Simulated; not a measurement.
The numbers below are computed, except where a source is named.
Ionisation ladder of oxygen, from O I to O VIII. Each ion is in the ground configuration listed by NIST, and IE = E(next ion) - E(this ion), with E = 0 for the bare nucleus. Level of theory: scalar-relativistic Kohn-Sham, PBEsol, spin-polarised, spherical densities, finite nucleus; open shells are filled with parallel spins first; Fermi nuclear charge, rms radius 2.6991 fm (a radial shooting solver on a logarithmic mesh with Libxc functionals).

O I: configuration [He] 2s2 2p4; E (hartree) -74.80534; IE, Delta-SCF (eV) 13.535; -e(HOMO) (eV) 7.099; HOMO 2p down; IE, NIST (eV) 13.618; kind exp.; error (eV) -0.083
O II: configuration [He] 2s2 2p3; E (hartree) -74.30795; IE, Delta-SCF (eV) 35.406; -e(HOMO) (eV) 26.289; HOMO 2p up; IE, NIST (eV) 35.121; kind exp.; error (eV) +0.285
O III: configuration [He] 2s2 2p2; E (hartree) -73.00679; IE, Delta-SCF (eV) 55.365; -e(HOMO) (eV) 44.979; HOMO 2p up; IE, NIST (eV) 54.936; kind semi-emp.; error (eV) +0.429
O IV: configuration [He] 2s2 2p1; E (hartree) -70.97218; IE, Delta-SCF (eV) 77.421; -e(HOMO) (eV) 66.111; HOMO 2p up; IE, NIST (eV) 77.414; kind exp.; error (eV) +0.007
O V: configuration [He] 2s2; E (hartree) -68.12702; IE, Delta-SCF (eV) 112.23; -e(HOMO) (eV) 102.38; HOMO 2s; IE, NIST (eV) 113.90; kind exp.; error (eV) -1.7
O VI: configuration [He] 2s1; E (hartree) -64.00263; IE, Delta-SCF (eV) 138.14; -e(HOMO) (eV) 127.92; HOMO 2s up; IE, NIST (eV) 138.12; kind semi-emp.; error (eV) 0.0
O VII: configuration [He]; E (hartree) -58.92618; IE, Delta-SCF (eV) 736.01; -e(HOMO) (eV) 690.06; HOMO 1s; IE, NIST (eV) 739.33; kind theory; error (eV) -3.3
O VIII: configuration 1s1; E (hartree) -31.87839; IE, Delta-SCF (eV) 867.46; -e(HOMO) (eV) 818.15; HOMO 1s up; IE, NIST (eV) 871.41; kind theory; error (eV) -4.0

Reference values: NIST Atomic Spectra Database (exp. = measured, semi-emp. = semi-empirical, theory = theoretical value adopted there). The ionisation energy per charge of the ion left behind rises most, in proportion, at O VII ([He]), from 23.023 to 105.14 eV. Against the entries that are not theoretical the mean signed error is -0.1 % and the largest -1.5 %. Open shells are spherical and high-spin; term and fine-structure splittings are not resolved.

Cost: 8 timed runs behind this took 0.02 to 0.08 s of wall time each (median 0.05 s), on one thread (processor not recorded).
